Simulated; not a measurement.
Reactions of `[AlH2][NH][SiH2][SiH3]`.

Gas-phase electronic energies from the program, PBE0-D4/def2-TZVP geometries. CBS: MP2 limit from def2 TZ/QZ plus the TZ coupled-cluster correction, frozen cores. This one scheme is used for every species. DFT in def2-TZVPP. B3LYP here is the variant with VWN-RPA as its local correlation; programs differ in this. Elements past krypton have def2 core potentials. For Te outer-core shells are correlated without core-valence functions, which leaves a few kJ/mol of doubt a bond. Each species was taken in one conformer, which may not be the lowest. Close contacts that the SMILES don't draw, and that count in the energies: S···B 2.17 Å in `BC=S`; S···B 2.18 Å in `[SiH3][SiH2]BC=S`.

```csv
reaction,MP2/CBS(def2) (kcal/mol),CCSD/CBS(def2) (kcal/mol),ωB97M-V (kcal/mol),B3LYP-D4 (kcal/mol),CCSD(T)/CBS(def2) (kcal/mol)
`[AlH2][NH][SiH2][SiH3]` + `BB(C)OC` → `CO[B](C)[AlH2]` + `BN[SiH2][SiH3]`,-2.5,-2.7,-3.8,-4.1,-3.3
`[AlH2][NH][SiH2][SiH3]` + H₂ → disilane + `[NH2][AlH2]`,8.4,5.6,6.0,6.3,6.6
`[AlH2][NH][SiH2][SiH3]` + `C[SiH2]BO` → `OB[SiH2][AlH2]` + `CN[SiH2][SiH3]`,45.8,43.0,43.6,41.5,42.8
`[AlH2][NH][SiH2][SiH3]` → `[AlH2][N]([SiH3])[SiH3]`,-15.6,-13.6,-14.0,-12.4,-13.5
`[AlH2][NH][SiH2][SiH3]` + H₂Te → `[SiH3][SiH2][TeH]` + `[NH2][AlH2]`,-6.1,-4.1,-3.0,-3.1,-4.4
`[AlH2][NH][SiH2][SiH3]` + `C[SiH2]C` → `C[SiH](C)[AlH2]` + `N[SiH2][SiH3]`,30.9,28.9,29.7,28.8,28.9
`[AlH2][NH][SiH2][SiH3]` + HCl → `[AlH2][NH][SiH2]Cl` + SiH₄,-30.3,-28.2,-29.1,-27.3,-27.8
`[AlH2][NH][SiH2][SiH3]` + `BC=S` → `[SiH3][SiH2]BC=S` + `[NH2][AlH2]`,11.1,11.6,11.3,10.1,10.6
`[AlH2][NH][SiH2][SiH3]` + `BCN(B)C` → `BC[SiH2][NH][AlH2]` + `BN(C)[SiH3]`,-34.4,-31.6,-31.9,-29.7,-31.4
`[AlH2][NH][SiH2][SiH3]` + `[SiH3]S` → `[AlH2][S][SiH3]` + `N[SiH2][SiH3]`,-4.9,-4.2,-4.1,-3.4,-4.2
```

Largest T1 diagnostic: 0.021, for `BC=S`.

Wall-clock times of runs on species here (2 to 14 atoms): PBE0-D4/def2-TZVPP single point (26 runs), 0.05 to 7.5 s each; B97M-V/def2-TZVPP single point (20 runs), 0.15 to 18 s each; PBE0-D4/def2-TZVP relaxation (26 runs), 0.15 to 88 s each; PBE0-D4/def2-TZVP vibrational analysis (19 runs), 0.15 s to 3.8 min each. They ran on 2 to 4 threads of various AMD EPYC, Arm Neoverse and Intel Xeon processors (where recorded). Some hosts were shared, so the times are rough. The program was a development build.
